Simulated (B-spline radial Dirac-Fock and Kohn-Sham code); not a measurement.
These are calculated numbers from a radial finite-basis atomic code; the model is independent-particle rates on relativistic LDA orbitals of the hole state (multipoles up to L = 3, Coulomb Auger matrix elements, transition energies from Dirac-Fock). Free neutral atoms.

**Question.** Order these holes by natural width, smallest first.
A. Lu L3 (2p3/2)
B. Cm L3 (2p3/2)
C. Tc M4 (3d3/2)
D. Bh M5 (3d5/2)
E. Se L2 (2p1/2)

**Answer.** C (0.162 eV), E (1.05 eV), A (4.43 eV), D (5.61 eV), B (9.18 eV).

**Question.** Order these holes by fluorescence yield, smallest first.
A. Kr L2 (2p1/2)
B. Tl L2 (2p1/2)
C. Ga L3 (2p3/2)
D. Hf L2 (2p1/2)
E. Zr M5 (3d5/2)

**Answer.** E (0.000262), C (0.0122), A (0.0206), D (0.262), B (0.375).

**Question.** Order these holes by natural width, smallest first.
A. Ho M4 (3d3/2)
B. Pm L2 (2p1/2)
C. Bi M4 (3d3/2)
D. Mc M4 (3d3/2)
E. Nb M5 (3d5/2)

**Answer.** E (0.125 eV), A (1.95 eV), C (2.78 eV), B (3.66 eV), D (7.17 eV).
